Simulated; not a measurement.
Species: CsCl, charge 1, doublet. CsCl+ (parent SMILES [Cs][Cl], doublet).
B3LYP-D3(BJ)/def2-TZVP minimum from the program:
```
Cs
Cl 1 4.1780
```
Charge +1, spin multiplicity 2.

Total energies in def2-TZVPP, 7 correlated electrons, 9 frozen orbitals. Open shells are spin-unrestricted; no spin-orbit coupling. Cores are frozen in correlated methods (noble-gas shells, and filled d and f shells in the p block). Past Kr the def2 sets carry scalar-relativistic core potentials. The spin of ClCs+ (parent SMILES [Cl][Cs], doublet) was assumed, and the state is the lowest solution found for it.

```
method    program  energy (Eh)  minus CCSDT(Q) (mEh)
--------  -------  -----------  --------------------
HF        unnamed   -479.20687                188.66
MP2       unnamed   -479.36538                 30.15
CCSD      unnamed   -479.38888                  6.64
CCSD(T)   unnamed   -479.39468                  0.84
CCSDT(Q)  unnamed   -479.39553                  0.00
```

Rough core times of the program's runs on a shared machine: CCSD(T) under 20 s, CCSDT(Q) 2 min.
